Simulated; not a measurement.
Start from `F/C(Cl)=C\[SiH3]` and change one atom or group to get `N/C(F)=C/[SiH3]`.

PBE0-D4/def2-TZVP geometries, multiplicity 1. Each molecule was computed in one conformer, which needn't be the lowest.

```csv
property,`F/C(Cl)=C\[SiH3]`
LUMO energy (PBE0/def2-TZVPP) / eV,-0.80
HOMO energy (ωB97M-V/def2-TZVPP) / eV,-9.89
HOMO–LUMO gap (B3LYP/def2-TZVPP) / eV,6.48
HOMO–LUMO gap (PBE/def2-TZVPP) / eV,4.80
HOMO energy (PBE0/def2-TZVPP) / eV,-7.72
HOMO–LUMO gap (PBE0/def2-TZVPP) / eV,6.92
```

**Question.** What does the change do to each property? (Best estimate.)

**Answer.** Computed: 
| property | `N/C(F)=C/[SiH3]` | shift |
| --- | --- | --- |
| LUMO energy (PBE0/def2-TZVPP) / eV | 0.27 | 1.07 |
| HOMO energy (ωB97M-V/def2-TZVPP) / eV | -8.72 | 1.17 |
| HOMO–LUMO gap (B3LYP/def2-TZVPP) / eV | 6.35 | -0.13 |
| HOMO–LUMO gap (PBE/def2-TZVPP) / eV | 4.72 | -0.08 |
| HOMO energy (PBE0/def2-TZVPP) / eV | -6.54 | 1.18 |
| HOMO–LUMO gap (PBE0/def2-TZVPP) / eV | 6.80 | -0.12 |

With PBE0 the HOMO rises by 1.18 eV and the LUMO rises by 1.07 eV, so the gap narrows by about 0.11 eV. PBE moves the HOMO by 1.15 eV and ωB97M-V by 1.17 eV.

B3LYP here is the variant with VWN-RPA as its local correlation; programs differ in this.

Positive LUMOs are unbound, so they and the gaps depend on the basis.

Wall times of runs on species here (9 to 11 atoms): PBE0-D4/def2-TZVPP single point (2 runs), 2.1 to 2.6 s each; wB97M-V/def2-TZVPP single point (2 runs), 8 to 11 s each; PBE0-D4/def2-TZVP relaxation (2 runs), 20 to 26 s each. They ran on 4 threads of Arm Neoverse V1 or Arm Neoverse V2. The hosts were shared, and the program was a development build.
